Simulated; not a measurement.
Ionisation ladder of dubnium, from Db to Db13+. Each ion is in the ground configuration listed by NIST, and IE = E(next ion) - E(this ion). All-electron calculation, scalar-relativistic Kohn-Sham, LDA (Slater exchange, VWN5 correlation), spin-polarised, spherical densities, finite nucleus; open shells are filled with parallel spins first (spin-orbit coupling, left out, can overturn this in heavy ions); Fermi nuclear charge, rms radius 5.96 fm (estimated from 0.836 A^(1/3) + 0.57 fm). Program: a radial shooting solver on a logarithmic mesh with Libxc functionals.

| species | configuration | E (hartree) | IE, Delta-SCF (eV) | <r> HOMO (bohr) | IE, NIST (eV) | kind | error (eV) |
|---|---|---|---|---|---|---|---|
| Db | [Rn] 5f14 6d3 7s2 | -39429.6503 | 7.356 | 2.51 | 6.8 | theory | +0.556 |
| Db+ | [Rn] 5f14 6d2 7s2 | -39429.3799 | 16.477 | 2.27 | 14 | theory | +2.477 |
| Db2+ | [Rn] 5f14 6d2 7s1 | -39428.7744 | 25.525 | 2.16 | 23 | theory | +2.425 |
| Db3+ | [Rn] 5f14 6d2 | -39427.8364 | 33.504 | 2.05 | 33 | theory | +0.504 |
| Db4+ | [Rn] 5f14 6d1 | -39426.6051 | 44.370 | 1.95 | 43 | theory | +1.370 |
| Db5+ | [Rn] 5f14 | -39424.9746 | 87.158 | 0.887 | 86 | theory | +1.158 |
| Db6+ | [Rn] 5f13 | -39421.7716 | 107.88 | 0.867 | 99 | theory | +9.0 |
| Db7+ | [Rn] 5f12 | -39417.8071 | 129.55 | 0.849 | 126 | theory | +3.5 |
| Db8+ | [Rn] 5f11 | -39413.0464 | 152.08 | 0.833 | 145 | theory | +7.0 |
| Db9+ | [Rn] 5f10 | -39407.4575 | 175.42 | 1.25 | 172 | theory | +3.4 |
| Db10+ | [Rn] 5f9 | -39401.0109 | 199.52 | 1.23 | 196 | theory | +3.5 |
| Db11+ | [Rn] 5f8 | -39393.6788 | 224.32 | 1.20 | 221 | theory | +3.4 |
| Db12+ | [Rn] 5f7 | -39385.4352 | 255.83 | 1.18 | 254 | theory | +1.8 |
| Db13+ | [Rn] 5f6 | -39376.0338 | 282.38 | 1.16 | 274 | theory | +8.4 |

Reference values: NIST Atomic Spectra Database (exp. = measured, semi-emp. = semi-empirical, theory = theoretical value adopted there). Errors are taken from the NIST values before rounding. The ionisation energy per charge of the ion left behind rises most, in proportion, at Db5+ ([Rn] 5f14), from 8.874 to 14.526 eV. Open shells are spherical and high-spin; term and fine-structure splittings are not resolved. Spin-orbit splitting is averaged out at the scalar-relativistic level.

Run times: 15 timed runs behind this needed 0.28 to 3 s of wall time each (median 0.3 s), on one thread (processor not recorded).
